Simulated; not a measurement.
**Nudged elastic band run: C₂H₇AlFO**

The input (input.yaml):

```yaml
crystal:
  periodic: [false, false, false]
  atoms:
    - { symbol: Al, position_ang: [-0.275371, 0.29448, 0.428653] }
    - { symbol: H, position_ang: [-0.310204, 1.875271, 0.354219] }
    - { symbol: C, position_ang: [1.699571, 0.110716, -0.830389] }
    - { symbol: H, position_ang: [1.518047, -0.964145, -0.961027] }
    - { symbol: H, position_ang: [1.386114, 0.741422, -1.670614] }
    - { symbol: C, position_ang: [2.804159, 0.558924, 0.050555] }
    - { symbol: H, position_ang: [3.774792, 0.406442, -0.463793] }
    - { symbol: H, position_ang: [2.732485, 1.631276, 0.286466] }
    - { symbol: H, position_ang: [2.832424, -0.012987, 0.988989] }
    - { symbol: O, position_ang: [-1.375108, -0.590478, -0.529646] }
    - { symbol: H, position_ang: [-1.612324, -1.509137, -0.395411] }
    - { symbol: F, position_ang: [0.353813, -0.440085, 1.802398] }
magnetization:
  spin_polarized: true
  initial_magnetization: 1
basis:
  gaussian: { orbitals: def2-SVP }
hamiltonian:
  xc: pbe0
  dispersion: d4
neb:
  order_check: false
  images: 9
  f_tol: 0.05
  max_iterations: 60
  final_atoms:
    - { symbol: Al, position_ang: [-0.21853088, 0.3128932, -0.39032442] }
    - { symbol: H, position_ang: [0.17497999, 0.9777323, 2.07151914] }
    - { symbol: C, position_ang: [1.67228303, -0.01256879, -0.87713825] }
    - { symbol: H, position_ang: [1.81042862, -1.10703712, -0.79560842] }
    - { symbol: H, position_ang: [1.77882614, 0.22442568, -1.9511489] }
    - { symbol: C, position_ang: [2.72043297, 0.73362009, -0.05749097] }
    - { symbol: H, position_ang: [3.75112115, 0.49354473, -0.36897779] }
    - { symbol: H, position_ang: [2.60716617, 1.8276502, -0.14561722] }
    - { symbol: H, position_ang: [2.64835527, 0.48608452, 1.01490237] }
    - { symbol: O, position_ang: [-1.30360908, -0.99475147, -0.66238351] }
    - { symbol: H, position_ang: [-2.25625674, -0.92377018, -0.58216301] }
    - { symbol: F, position_ang: [0.14320136, 0.08387584, 1.80483098] }
  initial_path:
    images:
      - { positions_ang: [[-0.275371, 0.29448, 0.428653], [-0.310204, 1.875271, 0.354219], [1.699571, 0.110716, -0.830389], [1.518047, -0.964145, -0.961027], [1.386114, 0.741422, -1.670614], [2.804159, 0.558924, 0.050555], [3.774792, 0.406442, -0.463793], [2.732485, 1.631276, 0.286466], [2.832424, -0.012987, 0.988989], [-1.375108, -0.590478, -0.529646], [-1.612324, -1.509137, -0.395411], [0.353813, -0.440085, 1.802398]] }
      - { positions_ang: [[-0.21966658, 0.23030442, 0.33872129], [-0.25533055, 1.50066675, 0.64104474], [1.70555102, 0.08856231, -0.85822642], [1.63202187, -0.97939543, -0.99194985], [1.42924792, 0.69091867, -1.72805492], [2.79280678, 0.60219205, 0.01061843], [3.75674788, 0.36234272, -0.38473134], [2.77844297, 1.65395574, 0.10010882], [2.73392227, 0.18206378, 0.96443078], [-1.4037599, -0.48805762, -0.61237406], [-1.69221292, -1.39409823, -0.46268826], [0.27062723, -0.34775616, 2.04350076]] }
      - { positions_ang: [[-0.16396216, 0.16612885, 0.24878958], [-0.2004571, 1.1260625, 0.92787049], [1.71153104, 0.06640861, -0.88606385], [1.74599674, -0.99464586, -1.02287269], [1.47238184, 0.64041533, -1.78549583], [2.78145455, 0.6454601, -0.02931813], [3.73870377, 0.31824344, -0.30566967], [2.82440094, 1.67663548, -0.08624836], [2.63542054, 0.37711456, 0.93987256], [-1.43241179, -0.38563724, -0.69510211], [-1.77210183, -1.27905946, -0.52996551], [0.18744147, -0.25542732, 2.28460352]] }
      - { positions_ang: [[-0.10825775, 0.10195327, 0.15885787], [-0.14558365, 0.75145825, 1.21469623], [1.71751107, 0.04425492, -0.91390127], [1.85997161, -1.00989629, -1.05379554], [1.51551576, 0.589912, -1.84293675], [2.77010233, 0.68872815, -0.0692547], [3.72065965, 0.27414417, -0.22660801], [2.87035891, 1.69931523, -0.27260553], [2.53691881, 0.57216534, 0.91531435], [-1.46106369, -0.28321686, -0.77783017], [-1.85199075, -1.16402069, -0.59724277], [0.1042557, -0.16309848, 2.52570628]] }
      - { positions_ang: [[-0.05255333, 0.0377777, 0.06892616], [-0.09071019, 0.376854, 1.50152198], [1.72349109, 0.02210122, -0.94173869], [1.97394648, -1.02514672, -1.08471838], [1.55864968, 0.53940867, -1.90037766], [2.7587501, 0.7319962, -0.10919127], [3.70261554, 0.23004489, -0.14754635], [2.91631688, 1.72199497, -0.45896271], [2.43841708, 0.76721612, 0.89075613], [-1.48971558, -0.18079647, -0.86055823], [-1.93187966, -1.04898192, -0.66452002], [0.02106993, -0.07076964, 2.76680905]] }
      - { positions_ang: [[0.00315109, -0.02639788, -0.02100555], [-0.03583674, 0.00224975, 1.78834772], [1.72947111, -5.247e-05, -0.96957611], [2.08792135, -1.04039715, -1.11564123], [1.6017836, 0.48890533, -1.95781858], [2.74739788, 0.77526425, -0.14912783], [3.68457142, 0.18594561, -0.06848469], [2.96227484, 1.74467471, -0.64531989], [2.33991535, 0.9622669, 0.86619791], [-1.51836748, -0.07837609, -0.94328628], [-2.01176858, -0.93394315, -0.73179728], [-0.06211584, 0.02155919, 3.00791181]] }
      - { positions_ang: [[-0.0411853, 0.04146034, -0.09486932], [0.0063266, 0.19734626, 1.84498201], [1.71803349, -0.00255574, -0.95108854], [2.03242281, -1.05372514, -1.05163467], [1.63719211, 0.4360094, -1.95648464], [2.74200489, 0.76693542, -0.13080046], [3.69788137, 0.24746543, -0.12858331], [2.89125311, 1.76126981, -0.54537936], [2.40160333, 0.86703042, 0.8959388], [-1.4754158, -0.26165117, -0.88710573], [-2.06066621, -0.93190855, -0.70187042], [-0.0210524, 0.03402252, 2.76729564]] }
      - { positions_ang: [[-0.0855217, 0.10931855, -0.1687331], [0.04848995, 0.39244277, 1.90161629], [1.70659588, -0.005059, -0.93260097], [1.97692426, -1.06705314, -0.98762811], [1.67260062, 0.38311347, -1.95515071], [2.73661191, 0.75860659, -0.11247309], [3.71119132, 0.30898526, -0.18868193], [2.82023137, 1.7778649, -0.44543882], [2.46329132, 0.77179395, 0.92567969], [-1.43246412, -0.44492625, -0.83092517], [-2.10956384, -0.92987396, -0.67194357], [0.02001104, 0.04648585, 2.52667948]] }
      - { positions_ang: [[-0.12985809, 0.17717677, -0.24259687], [0.0906533, 0.58753928, 1.95825057], [1.69515826, -0.00756226, -0.9141134], [1.92142571, -1.08038113, -0.92362154], [1.70800912, 0.33021754, -1.95381677], [2.73121893, 0.75027775, -0.09414572], [3.72450126, 0.37050508, -0.24878055], [2.74920964, 1.79446, -0.34549829], [2.5249793, 0.67655747, 0.95542058], [-1.38951244, -0.62820132, -0.77474462], [-2.15846147, -0.92783937, -0.64201672], [0.06107448, 0.05894918, 2.28606331]] }
      - { positions_ang: [[-0.17419448, 0.24503499, -0.31646065], [0.13281665, 0.78263579, 2.01488486], [1.68372064, -0.01006552, -0.89562583], [1.86592717, -1.09370912, -0.85961498], [1.74341763, 0.27732161, -1.95248284], [2.72582595, 0.74194892, -0.07581834], [3.73781121, 0.4320249, -0.30887917], [2.6781879, 1.8110551, -0.24555776], [2.58666729, 0.58132099, 0.98516148], [-1.34656076, -0.8114764, -0.71856406], [-2.2073591, -0.92580478, -0.61208986], [0.10213792, 0.07141251, 2.04544715]] }
      - { positions_ang: [[-0.21853088, 0.3128932, -0.39032442], [0.17497999, 0.9777323, 2.07151914], [1.67228303, -0.01256879, -0.87713825], [1.81042862, -1.10703712, -0.79560842], [1.77882614, 0.22442568, -1.9511489], [2.72043297, 0.73362009, -0.05749097], [3.75112115, 0.49354473, -0.36897779], [2.60716617, 1.8276502, -0.14561722], [2.64835527, 0.48608452, 1.01490237], [-1.30360908, -0.99475147, -0.66238351], [-2.25625674, -0.92377018, -0.58216301], [0.14320136, 0.08387584, 1.80483098]] }
```

Launched with:

```bash
$ dft run input.yaml --threads 4 --pin off --max-ram 5120MiB --backend cpu --events-out ev --progress --plain --runs-dir out
```

Output, in part (warnings, iteration lines, the closing report on the highest movable image, with atoms numbered from 0):

```
NEB end point (image 0): max|allowed force component| = 1.629e-2 eV/Å (the criterion of neb.relax_end_points is 1.000e-2)
NEB end point (image 10): max|allowed force component| = 2.682e-2 eV/Å (the criterion of neb.relax_end_points is 1.000e-2)
NEB iter   1: max|band force component| = 5.436e1 eV/Å  barrier→ = 9.0043 eV  barrier← = 7.6352 eV  Δτ_max = 0.2000 Å  (336 SCF iters)
NEB iter   2: max|band force component| = 8.767e0 eV/Å  barrier→ = 3.0714 eV  barrier← = 1.7023 eV  Δτ_max = 0.2000 Å  (321 SCF iters)
NEB iter   3: max|band force component| = 5.886e0 eV/Å  barrier→ = 2.2539 eV  barrier← = 0.8848 eV  Δτ_max = 0.2000 Å  (308 SCF iters)
NEB iter   4: max|band force component| = 4.505e0 eV/Å  barrier→ = 2.0799 eV  barrier← = 0.7108 eV  Δτ_max = 0.2000 Å  (307 SCF iters)
NEB iter   5: max|band force component| = 3.587e0 eV/Å  barrier→ = 1.7538 eV  barrier← = 0.3847 eV  Δτ_max = 0.2000 Å  (309 SCF iters)
NEB iter   6: max|band force component| = 2.191e0 eV/Å  barrier→ = 1.9114 eV  barrier← = 0.5422 eV  Δτ_max = 0.1020 Å  (300 SCF iters)
NEB iter   7: max|band force component| = 1.984e0 eV/Å  barrier→ = 1.7093 eV  barrier← = 0.3401 eV  Δτ_max = 0.1012 Å  (291 SCF iters)
NEB iter   8: max|band force component| = 1.129e0 eV/Å  barrier→ = 1.6816 eV  barrier← = 0.3125 eV  Δτ_max = 0.1013 Å  (285 SCF iters)
NEB iter   9: max|band force component| = 9.336e-1 eV/Å  barrier→ = 1.5421 eV  barrier← = 0.1730 eV  Δτ_max = 0.1007 Å  (285 SCF iters)
NEB iter  10: max|band force component| = 9.046e-1 eV/Å  barrier→ = 1.4813 eV  barrier← = 0.1122 eV  Δτ_max = 0.1005 Å  (287 SCF iters)
NEB iter  11: max|band force component| = 6.580e-1 eV/Å  barrier→ = 1.4795 eV  barrier← = 0.1104 eV  Δτ_max = 0.1003 Å  (282 SCF iters)
NEB iter  12: max|band force component| = 7.083e-1 eV/Å  barrier→ = 1.5298 eV  barrier← = 0.1606 eV  Δτ_max = 0.0505 Å  (281 SCF iters)
NEB iter  13: max|band force component| = 7.374e-1 eV/Å  barrier→ = 1.5391 eV  barrier← = 0.1699 eV  Δτ_max = 0.0503 Å  (280 SCF iters)
NEB iter  14: max|band force component| = 9.276e-1 eV/Å  barrier→ = 1.5495 eV  barrier← = 0.1804 eV  Δτ_max = 0.0500 Å  (279 SCF iters)
NEB iter  15: max|band force component| = 9.505e-1 eV/Å  barrier→ = 1.5584 eV  barrier← = 0.1892 eV  Δτ_max = 0.1004 Å  (275 SCF iters)
NEB iter  16: max|band force component| = 1.010e0 eV/Å  barrier→ = 1.6110 eV  barrier← = 0.2419 eV  Δτ_max = 0.1999 Å  (284 SCF iters)
NEB iter  17: max|band force component| = 9.428e-1 eV/Å  barrier→ = 1.6669 eV  barrier← = 0.2978 eV  Δτ_max = 0.0945 Å  (291 SCF iters)
NEB iter  18: max|band force component| = 1.100e0 eV/Å  barrier→ = 1.6090 eV  barrier← = 0.2399 eV  Δτ_max = 0.1003 Å  (281 SCF iters)
NEB iter  19: max|band force component| = 1.190e0 eV/Å  barrier→ = 1.5968 eV  barrier← = 0.2277 eV  Δτ_max = 0.0976 Å  (283 SCF iters)
NEB iter  20: max|band force component| = 6.650e-1 eV/Å  barrier→ = 1.5975 eV  barrier← = 0.2284 eV  Δτ_max = 0.1843 Å  (278 SCF iters)
NEB iter  21: max|band force component| = 9.491e-1 eV/Å  barrier→ = 1.6751 eV  barrier← = 0.3060 eV  Δτ_max = 0.0904 Å  (286 SCF iters)
NEB iter  22: max|band force component| = 3.910e-1 eV/Å  barrier→ = 1.6384 eV  barrier← = 0.2692 eV  CI = image 6  Δτ_max = 0.1805 Å  (286 SCF iters)
NEB iter  23: max|band force component| = 2.231e-1 eV/Å  barrier→ = 1.5955 eV  barrier← = 0.2264 eV  CI = image 6  Δτ_max = 0.1992 Å  (281 SCF iters)
NEB iter  24: max|band force component| = 1.962e-1 eV/Å  barrier→ = 1.5706 eV  barrier← = 0.2015 eV  CI = image 6  Δτ_max = 0.1616 Å  (283 SCF iters)
NEB iter  25: max|band force component| = 1.364e-1 eV/Å  barrier→ = 1.5580 eV  barrier← = 0.1889 eV  CI = image 6  Δτ_max = 0.0692 Å  (283 SCF iters)
NEB iter  26: max|band force component| = 9.862e-2 eV/Å  barrier→ = 1.5560 eV  barrier← = 0.1869 eV  CI = image 6  Δτ_max = 0.0428 Å  (271 SCF iters)
NEB iter  27: max|band force component| = 7.442e-2 eV/Å  barrier→ = 1.5548 eV  barrier← = 0.1857 eV  CI = image 6  Δτ_max = 0.0297 Å  (271 SCF iters)
NEB iter  28: max|band force component| = 3.700e-2 eV/Å  barrier→ = 1.5545 eV  barrier← = 0.1854 eV  CI = image 6  Δτ_max = 0.0000 Å  (552 SCF iters)
Total energy: -13531.54722449 eV, -497.2751884878 hartree
Atom 0 at    -0.075299     0.117015    -0.063850 Å, force     0.003291    -0.011799    -0.007398 eV/Å
Atom 1 at    -0.270364     0.951370     1.637540 Å, force     0.001306     0.000707     0.008643 eV/Å
Atom 2 at     1.703775     0.053424    -0.870072 Å, force     0.001457     0.013516    -0.005882 eV/Å
Atom 3 at     1.904057    -1.014672    -1.077613 Å, force    -0.000760     0.000311     0.003049 eV/Å
Atom 4 at     1.643040     0.535981    -1.861638 Å, force    -0.003986    -0.001296    -0.003868 eV/Å
Atom 5 at     2.824182     0.666500    -0.033091 Å, force     0.006257    -0.013460     0.013322 eV/Å
Atom 6 at     3.811110     0.554864    -0.511761 Å, force    -0.001292     0.000764    -0.003214 eV/Å
Atom 7 at     2.667337     1.744747     0.133210 Å, force    -0.007505    -0.000754    -0.002804 eV/Å
Atom 8 at     2.892913     0.199562     0.962698 Å, force     0.004432     0.002098    -0.000161 eV/Å
Atom 9 at    -1.355596    -0.809544    -0.703495 Å, force     0.001170     0.007176     0.000984 eV/Å
Atom 10 at    -2.267701    -0.817811    -0.412033 Å, force    -0.000890    -0.004350    -0.000899 eV/Å
Atom 11 at     0.050944    -0.079737     1.860505 Å, force    -0.003479     0.007086    -0.001773 eV/Å
Dipole moment:    -0.131882     0.175699     0.115227 e Å
```

It converged. A vibrational analysis at the climbing image gives one clearly imaginary mode, 726i cm⁻¹: a first-order saddle point.

Final band (atoms are numbered from 1 in the order of the input):

```json
{"image": "0", "path coordinate (Å)": "0.00", "energy (kcal/mol)": "0.0", "Al1–H2 (Å)": "1.58", "Al1–F12 (Å)": "1.68", "H2–F12 (Å)": "2.81"}
{"image": "1", "path coordinate (Å)": "0.53", "energy (kcal/mol)": "0.1", "Al1–H2 (Å)": "1.58", "Al1–F12 (Å)": "1.68", "H2–F12 (Å)": "2.81"}
{"image": "2", "path coordinate (Å)": "1.06", "energy (kcal/mol)": "1.0", "Al1–H2 (Å)": "1.58", "Al1–F12 (Å)": "1.68", "H2–F12 (Å)": "2.78"}
{"image": "3", "path coordinate (Å)": "1.59", "energy (kcal/mol)": "7.8", "Al1–H2 (Å)": "1.62", "Al1–F12 (Å)": "1.67", "H2–F12 (Å)": "2.52"}
{"image": "4", "path coordinate (Å)": "2.13", "energy (kcal/mol)": "17.3", "Al1–H2 (Å)": "2.00", "Al1–F12 (Å)": "1.68", "H2–F12 (Å)": "2.19"}
{"image": "5", "path coordinate (Å)": "2.66", "energy (kcal/mol)": "22.5", "Al1–H2 (Å)": "1.96", "Al1–F12 (Å)": "1.73", "H2–F12 (Å)": "1.67"}
{"image": "6", "path coordinate (Å)": "3.19", "energy (kcal/mol)": "35.8", "Al1–H2 (Å)": "1.90", "Al1–F12 (Å)": "1.94", "H2–F12 (Å)": "1.10"}
{"image": "7", "path coordinate (Å)": "3.49", "energy (kcal/mol)": "33.3", "Al1–H2 (Å)": "2.15", "Al1–F12 (Å)": "2.11", "H2–F12 (Å)": "0.97"}
{"image": "8", "path coordinate (Å)": "3.79", "energy (kcal/mol)": "31.9", "Al1–H2 (Å)": "2.40", "Al1–F12 (Å)": "2.19", "H2–F12 (Å)": "0.94"}
{"image": "9", "path coordinate (Å)": "4.10", "energy (kcal/mol)": "31.6", "Al1–H2 (Å)": "2.53", "Al1–F12 (Å)": "2.22", "H2–F12 (Å)": "0.93"}
{"image": "10", "path coordinate (Å)": "4.40", "energy (kcal/mol)": "31.6", "Al1–H2 (Å)": "2.58", "Al1–F12 (Å)": "2.24", "H2–F12 (Å)": "0.93"}
```

The run took 7.9 min on 4 threads of Arm Neoverse V2 (shared host), peak memory 0.33 GiB.
